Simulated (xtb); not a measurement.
Here is a job for xtb.
```
$ xtb mol.xyz --gfn 1 --vomega --json

# file mol.xyz
6

C     -0.00032390     0.00326018    -0.30776782
C      0.00123066    -0.01238705     1.16936308
F     -0.00806551     1.25382298    -0.77656620
F      1.08144338    -0.60808570    -0.79743600
F     -1.07587137    -0.62063930    -0.79529858
N      0.00242871    -0.02444580     2.30773363
```

Question: What does this run give for the vertical ionisation energy (with the method's empirical shift), vertical electron affinity (with the method's empirical shift)?

Answer: 
| Quantity | Value |
|---|---|
| vertical ionisation energy (with the method's empirical shift) | 13.84 eV |
| vertical electron affinity (with the method's empirical shift) | -1.20 eV |
